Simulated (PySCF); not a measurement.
# Steps of a relaxation of [Dy(CO3)2]−

[Dy(CO3)2]− (singlet in the valence; each metal's 4f electrons, 9 of them, lie in its core potential, out of spins and levels). PySCF 2.14.0, RKS PBE, Dy lcecp-1-SVP with ECP55, O def2-SVP, C def2-SVP; non-relativistic Hamiltonian with scalar-relativistic core potentials where named; density fitting; no spin-orbit coupling. Origin of the start: template. Columns: position (Å) and force (eV/Å). Energies are counted from the last step; some of the 8 steps are shown. Forces carry noise of the integration grid, about 0.01 to 0.03 eV/Å.

Run from Python with OMP_NUM_THREADS=4. Where DIIS fails, smearing, a level shift and second-order steps follow.
It took 33 s on 4 threads of Arm Neoverse V2, with other jobs on the host, from the converged density of the start.

```xyz
9
step 0  E = 1.855 eV
Dy    0.0000    0.0000    0.0000     0.00    0.00    0.00
O     0.7778    0.7778    2.1864     1.32    1.32   -3.52
O    -0.7778   -0.7778    2.1864    -1.32   -1.32   -3.52
C     0.0000    0.0000    2.8664     0.00    0.00    3.85
O     0.0000    0.0000    4.1164     0.00    0.00   -0.60
O     0.7778   -0.7778   -2.1864     1.32   -1.32    3.52
O    -0.7778    0.7778   -2.1864    -1.32    1.32    3.52
C     0.0000    0.0000   -2.8664     0.00    0.00   -3.85
O     0.0000    0.0000   -4.1164     0.00    0.00    0.60
```

```xyz
9
step 2  E = 0.315 eV
Dy    0.0000    0.0000    0.0000     0.00    0.00    0.00
O     0.7962    0.7962    1.9782    -0.33   -0.33   -0.25
O    -0.7962   -0.7962    1.9782     0.33    0.33   -0.25
C     0.0000    0.0000    2.7799     0.00    0.00   -1.82
O     0.0000    0.0000    3.9957     0.00    0.00    0.14
O     0.7962   -0.7962   -1.9782    -0.33    0.33    0.25
O    -0.7962    0.7962   -1.9782     0.33   -0.33    0.25
C     0.0000    0.0000   -2.7799     0.00    0.00    1.82
O     0.0000    0.0000   -3.9957     0.00    0.00   -0.14
```

```xyz
9
step 5  E = 0.000 eV
Dy    0.0000    0.0000    0.0000     0.00    0.00    0.00
O     0.8011    0.8011    1.8640    -0.02   -0.02   -0.01
O    -0.8011   -0.8011    1.8640     0.02    0.02   -0.01
C     0.0000    0.0000    2.6291     0.00    0.00    0.18
O     0.0000    0.0000    3.8529     0.00    0.00   -0.14
O     0.8011   -0.8011   -1.8640    -0.02    0.02    0.01
O    -0.8011    0.8011   -1.8640     0.02   -0.02    0.01
C     0.0000    0.0000   -2.6291     0.00    0.00   -0.18
O     0.0000    0.0000   -3.8529     0.00    0.00    0.14
```

Q: Where does the relaxation end?

A: It converges at step 7 in D2d:
```xyz
9
step 7  E = 0
Dy    0.0000    0.0000    0.0000
O     0.8004    0.8004    1.8646
O    -0.8004   -0.8004    1.8646
C     0.0000    0.0000    2.6315
O     0.0000    0.0000    3.8533
O     0.8004   -0.8004   -1.8646
O    -0.8004    0.8004   -1.8646
C     0.0000    0.0000   -2.6315
O     0.0000    0.0000   -3.8533
```

Q: How did the contacts change?

A: 
```
     contact  start (Å)  end (Å)
Dy1–O2 (CO3)      2.448    2.181
Dy1–O6 (CO3)      2.448    2.181
```


An lcecp potential fixes the number of 4f electrons, so in runs with it no electron can move into or out of that shell.
